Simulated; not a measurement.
**Nudged elastic band run: CH2BF2N**

input.yaml

```yaml
crystal:
  periodic: [false, false, false]
  atoms:
    - { symbol: C, position_ang: [-0.749595, 0.249834, 0.951663] }
    - { symbol: "N", position_ang: [0.345684, 0.231215, 0.367926] }
    - { symbol: B, position_ang: [0.811303, -0.223447, -0.88488] }
    - { symbol: F, position_ang: [1.292821, -1.436699, -1.031341] }
    - { symbol: F, position_ang: [0.867231, 0.580489, -1.922022] }
    - { symbol: H, position_ang: [-1.670736, -0.138488, 0.52795] }
    - { symbol: H, position_ang: [-0.835408, 0.669098, 1.945104] }
basis:
  gaussian: { orbitals: "6-31G*" }
hamiltonian:
  xc: hf
neb:
  order_check: false
  images: 7
  f_tol: 0.05
  max_iterations: 60
  final_atoms:
    - { symbol: C, position_ang: [-1.12969073, -0.17570082, 1.12609719] }
    - { symbol: "N", position_ang: [-0.15439625, 0.44286949, 0.4482122] }
    - { symbol: B, position_ang: [0.60564829, -0.04002063, -0.67237947] }
    - { symbol: F, position_ang: [0.39478382, -1.22649871, -1.17336445] }
    - { symbol: F, position_ang: [1.52672689, 0.72343927, -1.20123217] }
    - { symbol: H, position_ang: [-1.25175299, -1.15594558, 0.65670019] }
    - { symbol: H, position_ang: [0.06998096, 1.36385898, 0.77036652] }
  initial_path:
    images:
      - { positions_ang: [[-0.749595, 0.249834, 0.951663], [0.345684, 0.231215, 0.367926], [0.811303, -0.223447, -0.88488], [1.292821, -1.436699, -1.031341], [0.867231, 0.580489, -1.922022], [-1.670736, -0.138488, 0.52795], [-0.835408, 0.669098, 1.945104]] }
      - { positions_ang: [[-0.77485683, 0.17153396, 0.9803773], [0.25278862, 0.32109663, 0.36185816], [0.76912671, -0.18099493, -0.87511814], [1.08160157, -1.42855482, -1.07499905], [1.06415538, 0.60770943, -1.84208775], [-1.5507944, -0.36158707, 0.60745689], [-0.78072104, 0.80279881, 1.7969126]] }
      - { positions_ang: [[-0.80011867, 0.09323392, 1.00909159], [0.15989323, 0.41097825, 0.35579033], [0.72695042, -0.13854286, -0.86535629], [0.87038213, -1.42041065, -1.11865711], [1.26107975, 0.63492986, -1.7621535], [-1.4308528, -0.58468615, 0.68696378], [-0.72603408, 0.93649963, 1.6487212]] }
      - { positions_ang: [[-0.8253805, 0.01493387, 1.03780589], [0.06699785, 0.50085988, 0.34972249], [0.68477413, -0.09609079, -0.85559443], [0.6591627, -1.41226647, -1.16231516], [1.45800413, 0.66215029, -1.68221926], [-1.31091119, -0.80778522, 0.76647066], [-0.67134712, 1.07020044, 1.5005298]] }
      - { positions_ang: [[-0.85064233, -0.06336617, 1.06652019], [-0.02589753, 0.5907415, 0.34365465], [0.64259785, -0.05363873, -0.84583257], [0.44794327, -1.40412229, -1.20597321], [1.6549285, 0.68937072, -1.60228501], [-1.19096959, -1.03088429, 0.84597755], [-0.61666016, 1.20390125, 1.3523384]] }
      - { positions_ang: [[-0.92040443, -0.09144983, 1.08141444], [-0.05802221, 0.5537735, 0.36979404], [0.63336046, -0.0502342, -0.8024693], [0.43465341, -1.35971639, -1.19782102], [1.6228781, 0.69788786, -1.5020218], [-1.20616544, -1.06214961, 0.79865821], [-0.44499988, 1.24389069, 1.20684543]] }
      - { positions_ang: [[-0.99016653, -0.11953349, 1.09630869], [-0.09014689, 0.5168055, 0.39593343], [0.62412307, -0.04682968, -0.75910602], [0.42136355, -1.3153105, -1.18966883], [1.5908277, 0.70640499, -1.40175859], [-1.22136129, -1.09341493, 0.75133887], [-0.2733396, 1.28388012, 1.06135246]] }
      - { positions_ang: [[-1.05992863, -0.14761716, 1.11120294], [-0.12227157, 0.47983749, 0.42207281], [0.61488568, -0.04342516, -0.71574275], [0.40807369, -1.2709046, -1.18151664], [1.55877729, 0.71492213, -1.30149538], [-1.23655714, -1.12468026, 0.70401953], [-0.10167932, 1.32386955, 0.91585949]] }
      - { positions_ang: [[-1.12969073, -0.17570082, 1.12609719], [-0.15439625, 0.44286949, 0.4482122], [0.60564829, -0.04002063, -0.67237947], [0.39478382, -1.22649871, -1.17336445], [1.52672689, 0.72343927, -1.20123217], [-1.25175299, -1.15594558, 0.65670019], [0.06998096, 1.36385898, 0.77036652]] }
```

Run as:

```bash
$ dft run input.yaml --threads 1 --pin off --max-ram 2048MiB --backend cpu --events-out ev --progress --plain --runs-dir out
```

Output, in part (warnings, iteration lines, the closing report on the highest movable image, with atoms numbered from 0):

```
NEB end point (image 0): max|allowed force component| = 1.227e-2 eV/Å (the criterion of neb.relax_end_points is 1.000e-2)
NEB end point (image 8): max|allowed force component| = 1.699e-2 eV/Å (the criterion of neb.relax_end_points is 1.000e-2)
NEB iter   1: max|band force component| = 6.992e0 eV/Å  barrier→ = 5.3427 eV  barrier← = 3.9072 eV  Δτ_max = 0.1982 Å  (325 SCF iters)
NEB iter   2: max|band force component| = 4.124e0 eV/Å  barrier→ = 4.8791 eV  barrier← = 3.4436 eV  Δτ_max = 0.1956 Å  (268 SCF iters)
NEB iter   3: max|band force component| = 4.737e0 eV/Å  barrier→ = 4.6102 eV  barrier← = 3.1747 eV  Δτ_max = 0.1007 Å  (261 SCF iters)
NEB iter   4: max|band force component| = 3.200e0 eV/Å  barrier→ = 4.1606 eV  barrier← = 2.7251 eV  Δτ_max = 0.0945 Å  (256 SCF iters)
NEB iter   5: max|band force component| = 1.811e0 eV/Å  barrier→ = 4.0176 eV  barrier← = 2.5821 eV  Δτ_max = 0.0517 Å  (259 SCF iters)
NEB iter   6: max|band force component| = 1.329e0 eV/Å  barrier→ = 4.0845 eV  barrier← = 2.6490 eV  Δτ_max = 0.0516 Å  (256 SCF iters)
NEB iter   7: max|band force component| = 5.022e-1 eV/Å  barrier→ = 4.1862 eV  barrier← = 2.7507 eV  Δτ_max = 0.0544 Å  (258 SCF iters)
NEB iter   8: max|band force component| = 1.759e0 eV/Å  barrier→ = 4.3047 eV  barrier← = 2.8692 eV  CI = image 6  Δτ_max = 0.1003 Å  (253 SCF iters)
NEB iter   9: max|band force component| = 1.062e0 eV/Å  barrier→ = 4.4191 eV  barrier← = 2.9836 eV  CI = image 6  Δτ_max = 0.0995 Å  (257 SCF iters)
NEB iter  10: max|band force component| = 1.929e-1 eV/Å  barrier→ = 4.4178 eV  barrier← = 2.9823 eV  CI = image 6  Δτ_max = 0.0185 Å  (258 SCF iters)
NEB iter  11: max|band force component| = 1.648e-1 eV/Å  barrier→ = 4.4166 eV  barrier← = 2.9811 eV  CI = image 6  Δτ_max = 0.0107 Å  (230 SCF iters)
NEB iter  12: max|band force component| = 1.075e-1 eV/Å  barrier→ = 4.4169 eV  barrier← = 2.9814 eV  CI = image 6  Δτ_max = 0.0062 Å  (226 SCF iters)
NEB iter  13: max|band force component| = 2.028e-2 eV/Å  barrier→ = 4.4162 eV  barrier← = 2.9807 eV  CI = image 6  Δτ_max = 0.0000 Å  (469 SCF iters)
Total energy: -8626.40987584 eV, -317.0147157464 hartree
Atom 0 at    -0.923728    -0.029214     1.059046 Å, force     0.001968     0.008475    -0.002757 eV/Å
Atom 1 at     0.024086     0.519018     0.331303 Å, force    -0.005418    -0.016568     0.012014 eV/Å
Atom 2 at     0.702726    -0.042702    -0.805955 Å, force     0.002432     0.003216    -0.001636 eV/Å
Atom 3 at     0.443252    -1.271741    -1.185759 Å, force     0.004695    -0.002898    -0.007618 eV/Å
Atom 4 at     1.583211     0.644393    -1.479177 Å, force     0.002986    -0.000650    -0.007719 eV/Å
Atom 5 at    -1.268259    -1.037408     0.823245 Å, force    -0.000420     0.001655     0.002338 eV/Å
Atom 6 at    -0.499988     1.149656     1.211697 Å, force    -0.006243     0.006769     0.005379 eV/Å
Dipole moment:    -0.134462    -0.033553     0.099226 e Å
```

The run converged. Neighbouring images differ by up to 2.5 eV, so the band resolves the path poorly. A vibrational analysis at the climbing image gives 2 clearly imaginary modes (2648i, 69i cm⁻¹): a point of higher order, so a lower path passes nearby. The orbitals stay closed-shell, which can raise the energy where a bond breaks towards radicals; this wasn't checked here.

Final band (atoms are numbered from 1 in the order of the input):

```csv
image,path coordinate (Å),energy (kJ/mol),C1–H7 (Å),N2–H7 (Å)
0,0.00,0.0,1.08,2.02
1,0.46,2.5,1.08,2.02
2,0.91,5.5,1.08,2.02
3,1.37,6.9,1.08,2.02
4,1.83,21.5,1.07,1.93
5,2.28,185.0,1.08,1.59
6,2.74,426.1,1.26,1.20
7,3.21,227.9,1.66,1.01
8,3.68,138.5,1.98,1.00
```

The run took 48 s on 1 thread of AMD EPYC 9R45 (Zen 5), with other jobs on the host, peak memory 0.15 GiB.
